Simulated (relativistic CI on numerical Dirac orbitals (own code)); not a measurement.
# Bk3+ (5f8) in a crystal field

Calculated by Dirac-Coulomb-Breit CI, KLI orbitals optimised for each configuration, model QED, valence Slater integrals scaled by 0.75, one configuration in a parametric crystal field (own radial code).

Field parameters in Wybourne normalisation. The field is a parameter set, without covalency.

S and J are read from ⟨S²⟩ = S(S + 1) and ⟨J²⟩ = J(J + 1) of each level; they are not fictitious spins.

D3d, B20 = 1550, B40 = -2080, B43 = 2560, B60 = 1030, B63 = 790, B66 = -780 cm⁻¹, the lowest 16 levels:

```tsv
E (cm⁻¹)	Degeneracy	Irrep	S	J
0.0	1	A1	2.69	5.98
5.2	1	A2	2.69	5.98
392	2	E	2.69	5.97
582	2	E	2.69	5.97
653	1	A1	2.70	5.97
905	1	A2	2.68	5.99
962	2	E	2.68	5.98
1049	2	E	2.68	5.98
1086	1	A1	2.68	5.99
4268	1	A1	2.43	4.11
4339	2	E	2.41	4.06
4518	2	E	2.39	4.03
4587	1	A2	2.41	4.06
4918	1	A1	2.40	4.06
4941	2	E	2.42	4.08
5378	2	E	2.78	4.94
```

D3d, B20 = 4640, B40 = 2230, B43 = -2930, B60 = -1120, B63 = -910, B66 = -10 cm⁻¹, the lowest 10 levels:

| E (cm⁻¹) | Degeneracy | Irrep | S | J |
| --- | --- | --- | --- | --- |
| 0.0 | 1 | A1 | 2.68 | 5.99 |
| 0.4 | 1 | A2 | 2.68 | 5.99 |
| 471 | 2 | E | 2.70 | 5.99 |
| 955 | 2 | E | 2.70 | 5.97 |
| 1408 | 1 | A1 | 2.70 | 5.95 |
| 1493 | 1 | A2 | 2.69 | 5.96 |
| 1893 | 2 | E | 2.68 | 5.92 |
| 2210 | 2 | E | 2.66 | 5.89 |
| 2325 | 1 | A1 | 2.65 | 5.87 |
| 4645 | 2 | E | 2.45 | 4.13 |

The next free-ion level lies 3918 cm⁻¹ above the lowest; the field splits the ground level into components whose J stays near 6 as long as their spread is small against that gap.

Levels of this model without a field, named by their leading LS term (the scale mimics covalency, so terms lie below those of the real free ion): ⁷F6 0, ⁷F4 3918, ⁷F5 5005, ⁷F3 7443, ⁷F2 7684, ⁷F1 9463, ⁷F0 9631, ³H6 13780 cm⁻¹.
